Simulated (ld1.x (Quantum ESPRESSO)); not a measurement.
# Building the TM potential for iodine (I) (LDA (PZ), scalar-relativistic).

The input file (ld1.x (Quantum ESPRESSO) 7.5):

```
&input
   title='I', zed=53., rel=1, dft='PZ', iswitch=3,
   config='[Kr] 4d10 4f-2 5s2 5p5',
   nld=4, rlderiv=1.95, eminld=-6.0, emaxld=5.0, deld=0.02
 /
 &inputp
   pseudotype=2, tm=.true., lloc=-1, rcloc=1.25,
   nlcc=.true., rcore=0.70,
   file_pseudopw='I.UPF', file_wfcaegen='ae.wfc', file_wfcncgen='nc.wfc', file_beta='beta', file_chi='chi'
 /
4
5S  1  0   2.00   0.00  1.80  1.80  0.0
5P  2  1   5.00   0.00  1.45  1.45  0.0
4D  3  2  10.00   0.00  1.40  1.40  0.0
4F  4  3  -2.00   0.35  1.55  1.55  0.0
 &test
   configts(1)='4d10 5s2 5p5'
 /
```

Command:

```bash
ld1.x < I.in > I.out
```

The program printed (shortened: banner, matrices, multipoles, cross overlaps and the repeated all-electron block are left out):

```
Program LD1 v.7.5
     --------------------------- All-electron run ----------------------------

     I
     scalar relativistic calculation

     atomic number is 53.00
     dft =PZ   lsd =0 sic =0 latt =0  beta=0.20 tr2=1.0E-14
     Exchange-correlation= PZ
                           (   1   1   0   0   0   0   0)
     mesh =1247 r(mesh) =  99.95380 a.u. xmin = -7.00 dx = 0.01250
     1 Ry =  13.60569312 eV, c = 137.03599908

     n l     nl                  e(Ry)          e(Ha)          e(eV)
     1 0     1S 1( 2.00)     -2421.6599     -1210.8300    -32948.3621
     2 0     2S 1( 2.00)      -374.2278      -187.1139     -5091.6285
     2 1     2P 1( 6.00)      -336.0717      -168.0359     -4572.4890
     3 0     3S 1( 2.00)       -75.4949       -37.7475     -1027.1607
     3 1     3P 1( 6.00)       -63.1292       -31.5646      -858.9169
     4 0     4S 1( 2.00)       -13.2413        -6.6207      -180.1577
     4 1     4P 1( 6.00)        -9.3589        -4.6795      -127.3344
     3 2     3D 1(10.00)       -44.5566       -22.2783      -606.2241
     4 2     4D 1(10.00)        -3.6991        -1.8496       -50.3295
     5 0     5S 1( 2.00)        -1.2976        -0.6488       -17.6544
     5 1     5P 1( 5.00)        -0.5325        -0.2662        -7.2444

     final scf error:  5.8E-15 reached in  34 iterations

     Etot =  -14221.224453 Ry,   -7110.612226 Ha, -193489.615738 eV

     Ekin =   14923.933852 Ry,    7461.966926 Ha,  203050.464179 eV
     Encl =  -34421.942974 Ry,  -17210.971487 Ha, -468334.392806 eV
     Eh   =    5627.148024 Ry,    2813.574012 Ha,   76561.249177 eV
     Exc  =    -350.363355 Ry,    -175.181677 Ha,   -4766.936287 eV

     normalization and overlap integrals

     s(1S/1S) =  1.000000  <r> =   0.0272  <r2> =    0.0010  r(max) =   0.0175
     s(2S/2S) =  1.000000  <r> =   0.1173  <r2> =    0.0162  r(max) =   0.0995
     s(2P/2P) =  1.000000  <r> =   0.1025  <r2> =    0.0128  r(max) =   0.0794
     s(3S/3S) =  1.000000  <r> =   0.3146  <r2> =    0.1131  r(max) =   0.2843
     s(3P/3P) =  1.000000  <r> =   0.3125  <r2> =    0.1133  r(max) =   0.2807
     s(4S/4S) =  1.000000  <r> =   0.7401  <r2> =    0.6192  r(max) =   0.6820
     s(4P/4P) =  1.000000  <r> =   0.7923  <r2> =    0.7159  r(max) =   0.7169
     s(3D/3D) =  1.000000  <r> =   0.2888  <r2> =    0.0987  r(max) =   0.2327
     s(4D/4D) =  1.000000  <r> =   0.9224  <r2> =    0.9974  r(max) =   0.7825
     s(5S/5S) =  1.000000  <r> =   1.9577  <r2> =    4.3509  r(max) =   1.6984
     s(5P/5P) =  1.000000  <r> =   2.4701  <r2> =    7.0649  r(max) =   2.0233

     ------------------------ End of All-electron run ------------------------

     --------------------- Generating NC pseudopotential ---------------------

      Generating local potential from pseudized AE potential:
      Matching radius rcloc =   1.2500

      Local pseudo, rcloc= 1.258 Estimated cut-off energy=    15.75 Ry

      Computing core charge for nlcc:

       r > 0.71 : true rho core
       r < 0.71 : rho core = a sin(br)/r    a=  26.83  b=   3.15

      Integrated core pseudo-charge :  10.67

      Wfc   5S  rcut= 1.786  Using Troullier-Martins method

      Wfc   5P  rcut= 1.462  Using Troullier-Martins method

      Wfc   4D  rcut= 1.391  Using Troullier-Martins method

      Wfc   4F  rcut= 1.537  Using Troullier-Martins method

     ------------------- End of pseudopotential generation -------------------

     Computing logarithmic derivative in   1.96105
     Computing logarithmic derivative in   1.96105
     Computing the partial wave expansion
     R is outside the sphere for l=    0 j= 0.00
     R is outside the sphere for l=    1 j= 0.00
     R is outside the sphere for l=    2 j= 0.00
     R is outside the sphere for l=    3 j= 0.00

     ---------------------- Testing the pseudopotential ----------------------

     I
     scalar relativistic calculation

     atomic number is 53.00   valence charge is 17.00
     dft =PZ   lsd =0 sic =0 latt =0  beta=0.20 tr2=1.0E-14
     mesh =1247 r(mesh) =  99.95380 xmin = -7.00 dx = 0.01250

     n l     nl             e AE (Ry)        e PS (Ry)    De AE-PS (Ry)
     3 2     4D   1(10.00)       -3.69915       -3.69916        0.00002
     1 0     5S   1( 2.00)       -1.29757       -1.29758        0.00001
     2 1     5P   1( 5.00)       -0.53245       -0.53244       -0.00002

     eps = 2.3E-15  iter = 11

     Etot =  -14221.224453 Ry,   -7110.612226 Ha, -193489.615738 eV
     Etotps =  -244.297688 Ry,    -122.148844 Ha,   -3323.839369 eV

     Ekin =     142.577181 Ry,      71.288590 Ha,    1939.861368 eV
     Encl =    -501.552649 Ry,    -250.776325 Ha,   -6823.971431 eV
     Ehrt =     183.874540 Ry,      91.937270 Ha,    2501.740567 eV
     Ecxc =     -51.998294 Ry,     -25.999147 Ha,    -707.472831 eV
     (Ecc =     -22.156461 Ry,     -11.078231 Ha,    -301.454012 eV)
     Epseu=     -17.198465 Ry,      -8.599233 Ha,    -233.997042 eV

     ---------------------- End of pseudopotential test ----------------------
```

Note: ghost states, extra bound levels that the all-electron valence spectrum of the same l lacks: s at -172.5 eV, p at -21.9 eV. A true bound ghost makes a file unfit for plane-wave use.

Generation and configuration tests took about 2.4 s on one core of a shared server CPU.

Transferability test of the new file with ld1.x, input:

```
&input
   title='I', zed=53., rel=1, dft='PZ', iswitch=2,
   config='[Kr] 4d10 4f-2 5s2 5p5'
 /
 &test
   file_pseudo='I.UPF', nconf=10,
   configts(1)='4d10 5s2 5p5',
   configts(2)='4d10 5s2 5p4',
   configts(3)='4d10 5s2 5p3',
   configts(4)='4d10 5s2 5p2',
   configts(5)='4d9 5s2 5p6',
   configts(6)='4d10 5s1 5p6',
   configts(7)='4d10 5s2 5p4.5',
   configts(8)='4d10 5s2 5p5.3',
   configts(9)='4d10 5s2 5p5', lsdts(9)=1,
   configts(10)='4d10 5s2 5p4', lsdts(10)=1
 /
```

```bash
ld1.x < I.test.in > I.test.out
```

Pseudopotential blocks of its output, shortened (energy terms left out):

```
     ---------------------- Testing the pseudopotential ----------------------

     n l     nl             e AE (Ry)        e PS (Ry)    De AE-PS (Ry)
     3 2     4D   1(10.00)       -3.69915       -3.69916        0.00002
     1 0     5S   1( 2.00)       -1.29757       -1.29758        0.00001
     2 1     5P   1( 5.00)       -0.53245       -0.53244       -0.00002

     eps = 3.4E-15  iter =  6

     Etot =  -14221.224453 Ry,   -7110.612226 Ha, -193489.615737 eV
     Etotps =  -244.297688 Ry,    -122.148844 Ha,   -3323.839371 eV

     ---------------------- End of pseudopotential test ----------------------

          ---------------------- Testing the pseudopotential ----------------------

     n l     nl             e AE (Ry)        e PS (Ry)    De AE-PS (Ry)
     3 2     4D   1(10.00)       -4.40089       -4.42218        0.02129  !
     1 0     5S   1( 2.00)       -1.94937       -1.95402        0.00465
     2 1     5P   1( 4.00)       -1.14227       -1.14525        0.00298

     eps = 9.7E-15  iter =  9

     Etot =  -14220.393569 Ry,   -7110.196785 Ha, -193478.310992 eV
     Etotps =  -243.465077 Ry,    -121.732538 Ha,   -3312.511119 eV
     dEtot_ae =       0.830883 Ry
     dEtot_ps =       0.832611 Ry,   Delta E=      -0.001728 Ry

     ---------------------- End of pseudopotential test ----------------------

          ---------------------- Testing the pseudopotential ----------------------

     n l     nl             e AE (Ry)        e PS (Ry)    De AE-PS (Ry)
     3 2     4D   1(10.00)       -5.19366       -5.22747        0.03381  !
     1 0     5S   1( 2.00)       -2.66966       -2.67805        0.00839  !
     2 1     5P   1( 3.00)       -1.81753       -1.82213        0.00460

     eps = 8.1E-15  iter =  9

     Etot =  -14218.918879 Ry,   -7109.459439 Ha, -193458.246802 eV
     Etotps =  -241.985968 Ry,    -120.992984 Ha,   -3292.386816 eV
     dEtot_ae =       2.305574 Ry
     dEtot_ps =       2.311720 Ry,   Delta E=      -0.006146 Ry

     ---------------------- End of pseudopotential test ----------------------

          ---------------------- Testing the pseudopotential ----------------------

     n l     nl             e AE (Ry)        e PS (Ry)    De AE-PS (Ry)
     3 2     4D   1(10.00)       -6.06148       -6.09595        0.03447  !
     1 0     5S   1( 2.00)       -3.44369       -3.45307        0.00937  !
     2 1     5P   1( 2.00)       -2.54467       -2.54730        0.00263

     eps = 9.5E-15  iter = 13

     Etot =  -14216.742283 Ry,   -7108.371141 Ha, -193428.632711 eV
     Etotps =  -239.804769 Ry,    -119.902385 Ha,   -3262.710103 eV
     dEtot_ae =       4.482170 Ry
     dEtot_ps =       4.492918 Ry,   Delta E=      -0.010749 Ry

     ---------------------- End of pseudopotential test ----------------------

          ---------------------- Testing the pseudopotential ----------------------

     n l     nl             e AE (Ry)        e PS (Ry)    De AE-PS (Ry)
     3 2     4D   1( 9.00)       -4.17449       -4.32589        0.15140  !
     1 0     5S   1( 2.00)       -1.43049       -1.45233        0.02184  !
     2 1     5P   1( 6.00)       -0.60955       -0.61787        0.00832  !

     eps = 6.5E-16  iter = 12

     Etot =  -14217.860057 Ry,   -7108.930028 Ha, -193443.840795 eV
     Etotps =  -240.857146 Ry,    -120.428573 Ha,   -3277.028416 eV
     dEtot_ae =       3.364396 Ry
     dEtot_ps =       3.440542 Ry,   Delta E=      -0.076146 Ry

     ---------------------- End of pseudopotential test ----------------------

          ---------------------- Testing the pseudopotential ----------------------

     n l     nl             e AE (Ry)        e PS (Ry)    De AE-PS (Ry)
     3 2     4D   1(10.00)       -3.79444       -3.80365        0.00921  !
     1 0     5S   1( 1.00)       -1.35105       -1.35440        0.00335
     2 1     5P   1( 6.00)       -0.57105       -0.57273        0.00168

     eps = 3.1E-15  iter = 11

     Etot =  -14220.451862 Ry,   -7110.225931 Ha, -193479.104109 eV
     Etotps =  -243.524274 Ry,    -121.762137 Ha,   -3313.316543 eV
     dEtot_ae =       0.772590 Ry
     dEtot_ps =       0.773414 Ry,   Delta E=      -0.000823 Ry

     ---------------------- End of pseudopotential test ----------------------

          ---------------------- Testing the pseudopotential ----------------------

     n l     nl             e AE (Ry)        e PS (Ry)    De AE-PS (Ry)
     3 2     4D   1(10.00)       -4.03724       -4.04868        0.01143  !
     1 0     5S   1( 2.00)       -1.61362       -1.61591        0.00229
     2 1     5P   1( 4.50)       -0.82802       -0.82952        0.00149

     eps = 8.1E-15  iter = 10

     Etot =  -14220.885280 Ry,   -7110.442640 Ha, -193485.001058 eV
     Etotps =  -243.958054 Ry,    -121.979027 Ha,   -3319.218424 eV
     dEtot_ae =       0.339173 Ry
     dEtot_ps =       0.339633 Ry,   Delta E=      -0.000461 Ry

     ---------------------- End of pseudopotential test ----------------------

          ---------------------- Testing the pseudopotential ----------------------

     n l     nl             e AE (Ry)        e PS (Ry)    De AE-PS (Ry)
     3 2     4D   1(10.00)       -3.51032       -3.50319       -0.00713  !
     1 0     5S   1( 2.00)       -1.11906       -1.11789       -0.00116
     2 1     5P   1( 5.30)       -0.36555       -0.36477       -0.00078

     eps = 3.5E-15  iter = 16

     Etot =  -14221.358906 Ry,   -7110.679453 Ha, -193491.445067 eV
     Etotps =  -244.432047 Ry,    -122.216023 Ha,   -3325.667415 eV
     dEtot_ae =      -0.134453 Ry
     dEtot_ps =      -0.134359 Ry,   Delta E=      -0.000094 Ry

     ---------------------- End of pseudopotential test ----------------------

          ---------------------- Testing the pseudopotential ----------------------

     n l     nl             e AE (Ry)        e PS (Ry)    De AE-PS (Ry)
     3 2     4D   1( 5.00)       -3.70204       -3.70130       -0.00074
     1 0     5S   1( 1.00)       -1.31453       -1.31431       -0.00022
     2 1     5P   1( 3.00)       -0.54892       -0.54870       -0.00022
     3 2     4D   2( 5.00)       -3.69377       -3.69255       -0.00121
     1 0     5S   2( 1.00)       -1.27775       -1.27766       -0.00009
     2 1     5P   2( 2.00)       -0.51338       -0.51335       -0.00003

     eps = 3.7E-15  iter =  8

     Etot =  -14221.233322 Ry,   -7110.616661 Ha, -193489.736411 eV
     Etotps =  -244.306510 Ry,    -122.153255 Ha,   -3323.959403 eV
     dEtot_ae =      -0.008869 Ry
     dEtot_ps =      -0.008822 Ry,   Delta E=      -0.000047 Ry

     ---------------------- End of pseudopotential test ----------------------

          ---------------------- Testing the pseudopotential ----------------------

     n l     nl             e AE (Ry)        e PS (Ry)    De AE-PS (Ry)
     3 2     4D   1( 5.00)       -4.40551       -4.42327        0.01776  !
     1 0     5S   1( 1.00)       -1.98499       -1.98899        0.00400
     2 1     5P   1( 3.00)       -1.17788       -1.18058        0.00269
     3 2     4D   2( 5.00)       -4.38679       -4.40451        0.01771  !
     1 0     5S   2( 1.00)       -1.90140       -1.90509        0.00369
     2 1     5P   2( 1.00)       -1.09460       -1.09665        0.00205

     eps = 8.8E-16  iter = 12

     Etot =  -14220.434827 Ry,   -7110.217413 Ha, -193478.872326 eV
     Etotps =  -243.506674 Ry,    -121.753337 Ha,   -3313.077081 eV
     dEtot_ae =       0.789626 Ry
     dEtot_ps =       0.791014 Ry,   Delta E=      -0.001388 Ry

     ---------------------- End of pseudopotential test ----------------------
```
